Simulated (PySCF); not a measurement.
CH7FGeN2O (SMILES C[O][Ge]([NH2])([NH2])[F]), singlet, at a GFN2-xTB geometry.

Input for PySCF:
```python
from pyscf import gto, scf, dft

mol = gto.M(
    atom='''
C     2.423487   -0.117250    0.593431
O     1.139744   -0.716752    0.570257
Ge   -0.315457    0.004374   -0.036346
N    -0.496612    1.731673    0.465851
N    -1.608547   -1.183912    0.388869
F    -0.180498    0.172908   -1.798961
H     2.376003    0.924255    0.915176
H     2.885369   -0.161792   -0.394132
H     3.023540   -0.690719    1.301392
H    -0.930529    2.330012   -0.222439
H    -0.948141    1.873926    1.357832
H    -2.362432   -1.257952   -0.280465
H    -1.247469   -2.110684    0.570690
''',
    basis='sto-3g',
    charge=0,
    spin=0,
    verbose=4,
    max_memory=1800,
)

mf = dft.RKS(mol)
mf.xc = 'pbe'
mf = mf.density_fit(auxbasis='def2-universal-jkfit')
mf.kernel()
```

**Question.** What does this run give for the nuclear repulsion energy, HOMO-LUMO gap, Mulliken (on the basis functions themselves) charges in atom order, HOMO energy, dipole moment?

**Answer.** 
```json
{
  "nuclear_repulsion_energy": "538.4912 Eh",
  "HOMO-LUMO gap": "5.57 eV",
  "Mulliken (on the basis functions themselves) charges in atom order": "C1 -0.16, O2 -0.33, Ge3 0.89, N4 -0.56, N5 -0.56, F6 -0.21, H7 0.08, H8 0.08, H9 0.09, H10 0.17, H11 0.17, H12 0.17, H13 0.17",
  "HOMO energy": "-1.32 eV",
  "dipole_moment": "1.04 D"
}
```
